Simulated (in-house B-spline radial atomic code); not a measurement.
How numerical settings move a run on Fr3+, [Xe] 4f14 5d10 6s2 6p4. Computed with an all-electron radial atomic-structure program (B-spline basis): Dirac-Hartree-Fock, average of configuration, Fermi nucleus of rms radius 5.6951 fm.

Command:
```bash
python run_scf.py task.json out
```
Settings of the sound reference run:
```
Z                87
electrons        84
configuration    [Xe] 4f14 5d10 6s2 6p4
hamiltonian      dirac
method           hf
spin_polarised   False
nucleus          fermi
rms_radius       5.6951
mass_number      223
atomic_mass      223.0197
speed_of_light   137.036
knot_spacing     0.22
spline_order     8
gauss_points     12
box_radius       16.22
max_iterations   70
damping          0.5
damped_steps     3
diis_vectors     10
tolerance        1e-08
start            Thomas-Fermi
```

Cost of the run: 2.4 s on 1 thread of Arm Neoverse N1, with other jobs on the host.

It converges in 9 iterations to -24305.878997 hartree, with 6p3/2 at -39.9573 eV. The other runs change the listed settings, some to values that make no sense; their results aren't properties of the atom or ion. Radii are in bohr (the nuclear one in fm), a minus after a letter asks for a j subshell, and «unchanged» means within 1e-8 hartree. The run stops when the residual is below 10 × tolerance × max(1, Z/10), or a noise floor if that is larger, and the energy moves by less than 1e-8 × √|E| hartree; so very loose and very tight tolerances often act alike.

```tsv
changed settings	outcome
box_radius = 2.43	converged in 9 iterations, energy +4.94e+00 hartree from the reference, 6p3/2 level +3.6e+01 eV (the program warns: 6p3/2 reaches the box edge; 5s1/2 reaches the box edge)
box_radius = 0.97	converged in 8 iterations, energy +4.12e+02 hartree from the reference, 6p3/2 level +1.3e+03 eV (the program warns: 6p3/2 has a positive eigenvalue: unbound, held by the box; 5s1/2 has a positive eigenvalue: unbound, held by the box)
box_radius = 4.87	converged in 9 iterations, energy +1.74e-02 hartree from the reference, 6p3/2 level +3.1e-01 eV (the program warns: 6p3/2 reaches the box edge; 5d3/2 reaches the box edge)
electrons = 92, configuration = [Xe] 4f14 5d10 6s2 6p4 8s2 8p6, max_iterations = 75	not converged after 75 iterations, last residual 1.4e-02
damped_steps = 8	converged in 13 iterations, energy unchanged, 6p3/2 level +2.7e-06 eV
speed_of_light = 95.71965	converged in 10 iterations to -27915.2847 hartree, a different physical problem
diis_vectors = 1	converged in 20 iterations, energy unchanged, 6p3/2 level -3.7e-06 eV
damped_steps = 0	converged in 8 iterations, energy unchanged, 6p3/2 level -2.1e-06 eV
box_radius = 1.62	converged in 9 iterations, energy +4.33e+01 hartree from the reference, 6p3/2 level +2.2e+02 eV (the program warns: 6p3/2 has a positive eigenvalue: unbound, held by the box; 6s1/2 has a positive eigenvalue: unbound, held by the box)
diis_vectors = 2	converged in 10 iterations, energy unchanged, 6p3/2 level -2.2e-06 eV
diis_vectors = 0	converged in 20 iterations, energy unchanged, 6p3/2 level -1.3e-06 eV
gauss_points = 5, first_knot = 0.00115, max_iterations = 100, damped_steps = 0	converged in 8 iterations, energy -7.95e-01 hartree from the reference, 6p3/2 level +8.1e-04 eV
box_radius = 64.88	converged in 9 iterations, energy unchanged
knot_spacing = 1.4, box_radius = 64.88, max_iterations = 60, diis_vectors = 1, start = bare nucleus	converged in 12 iterations, energy +2.53e+03 hartree from the reference, 6p3/2 level +1.1e+01 eV
gauss_points = 6, max_iterations = 12, start = bare nucleus	converged in 11 iterations, energy +5.60e-08 hartree from the reference, 6p3/2 level +2.8e-06 eV
```

Problem. What happens with box_radius = 8.11?

Solution. Converged in 9 iterations, energy +3.32e-06 hartree from the reference, 6p3/2 level +1.3e-04 eV (the program warns: 6p3/2 reaches the box edge; 6p1/2 reaches the box edge).

Problem. What happens with diis_vectors = 4?

Solution. Converged in 10 iterations, energy unchanged, 6p3/2 level +1.4e-06 eV.

Problem. What happens with first_knot = 1.15e-05, max_iterations = 3, tolerance = 0.001?

Solution. Not converged after 3 iterations, last residual 3.0e-02, last energy +1.26e-02 hartree from the reference.

Problem. What happens with electrons = 85, configuration = [Xe] 4f14 5d10 6s2 6p4 7p-1, max_iterations = 100?

Solution. Converged in 10 iterations to -24306.3363 hartree, a different physical problem (warning: 7p1/2 reaches the box edge).
